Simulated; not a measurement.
Someone meant to run HF/3-21G on Cl₂Sr, triplet, geometry from GFN2-xTB (such geometries of metal compounds can be far from the true shape) (a higher spin typed on purpose: for a closed-shell molecule this is an excited state) (all electrons, no relativity).

The program was given this input:
Input:
```yaml
crystal:
  atoms:
    - {symbol: Sr, position_ang: [0.50354995, -0.98029751, 0.16357802]}
    - {symbol: Cl, position_ang: [0.31464289, 1.39392006, -1.09624314]}
    - {symbol: Cl, position_ang: [-1.44022513, 0.79733320, 0.73059816]}
basis:
  gaussian:
    orbitals: 3-21G.json
hamiltonian:
  xc: hf
magnetization: {spin_polarized: true, initial_magnetization: 2}
```
The basis file holds 3-21G in the JSON format of the Basis Set Exchange.

What the program printed (banner, timings and long lists left out):

```
Error: YAML parse error: error: line 2 column 3: crystal: missing field `lattice` (a structure is typed as `lattice` and `atoms`, a molecule's as `atoms` in Å alone, or read from a run's directory, `checkpoint`)
 --> <input>:2:3
  |
1 | crystal:
2 |   atoms:
  |   ^ crystal: missing field `lattice` (a structure is typed as `lattice` and `atoms`, a molecule's as `atoms` in Å alone, or read from a run's directory, `checkpoint`)
3 |     - {symbol: Sr, position_ang: [0.50354995, -0.98029751, 0.163578…
4 |     - {symbol: Cl, position_ang: [0.31464289, 1.39392006, -1.096243…
  |
```

Problem. Find the mistake and give the fix.

Solution. periodic was left out. The program stops before any SCF cycle: `Error: YAML parse error: error: line 2 column 3: crystal: missing field 'lattice' (a structure is typed as 'lattice' and 'atoms', a molecule's as 'atoms' in Å alone, or read from a run's directory, 'checkpoint')`. Mend: periodic: [false, false, false].
```diff
 crystal:
+  periodic: [false, false, false]
   atoms:
```
The mended run converges to -4031.75845 Eh.
